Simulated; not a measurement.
C$_{2}$Cl$_{3}$ (SMILES Cl[C]=C(Cl)Cl), doublet, at a GFN2-xTB geometry. Base run: B3LYP/STO-3G.

Input for the program:
Input:
```yaml
crystal:
  periodic: [false, false, false]
  atoms:
    - {symbol: Cl, position_ang: [2.35678761, -0.31883422, 0.01950333]}
    - {symbol: C, position_ang: [0.77529472, -0.67694562, 0.18027512]}
    - {symbol: C, position_ang: [-0.39193325, -0.13280407, 0.05323237]}
    - {symbol: Cl, position_ang: [-0.62979944, 1.56052421, -0.45358792]}
    - {symbol: Cl, position_ang: [-1.86229222, -0.95589598, 0.35167018]}
basis:
  gaussian:
    orbitals: STO-3G
hamiltonian:
  xc: b3lyp
magnetization: {spin_polarized: true, initial_magnetization: 1}
```

The base run was repeated with changes; each row names its change, and settings that it needs were set with it.

```csv
change,ΔE vs base (kcal/mol),<S^2>
base,0.000,0.763
charge = -1; multiplicity = 1,28.41,0.000
charge = 1; multiplicity = 1,206.3,0.000
charge = 0; multiplicity = 4,108.4,3.757
charge = 2; multiplicity = 2,575.3,0.767
charge = 2; multiplicity = 2; reference = restricted open-shell,575.9,0.750
charge = 1; multiplicity = 3,199.8,2.006
reference = restricted open-shell,0.72,0.750
charge = 0; multiplicity = 6,290.9,8.754
```

All states are at the same geometry, so the differences are vertical. Another spin state of an ion may lie lower. Anions depend strongly on diffuse functions, and one that lies above the neutral species isn't bound at this level. A row whose <S^2> is well above S(S+1) is a mixture of spin states.
